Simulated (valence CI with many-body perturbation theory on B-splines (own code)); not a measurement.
# Which ion has this spectrum?

A relativistic CI+MBPT calculation for an atom or ion with 14 electrons gives these levels (eV):

| J | Parity | E | g |
| --- | --- | --- | --- |
| 0 | even | 0.0 |  |
| 1 | even | 1678.7 | 1.48 |
| 2 | even | 1690.9 | 1.14 |
| 2 | odd | 1967.0 | 1.47 |
| 1 | odd | 1998.8 | 1.02 |
| 2 | odd | 2005.6 | 0.75 |
| 1 | odd | 2085.1 | 0.91 |
| 1 | even | 2301.4 | 0.46 |
| 2 | even | 2313.3 | 1.08 |
| 2 | odd | 2376.2 | 1.27 |
| 3 | odd | 2380.1 | 1.08 |
| 3 | even | 2665.3 | 1.31 |
| 2 | even | 2687.4 | 1.03 |
| 2 | even | 3382.8 | 1.30 |

The energies are calculated, and their last digits are not significant.

Q: Which is it?
A. Cf84+
B. Md87+
C. Es85+
D. No88+

A: B. Md87+, ground level (3s^2 3p1/2^2) J=0.

Run time: the run behind this took 3.5 min of wall time on one thread of Arm Neoverse V1. The host was shared with other jobs.
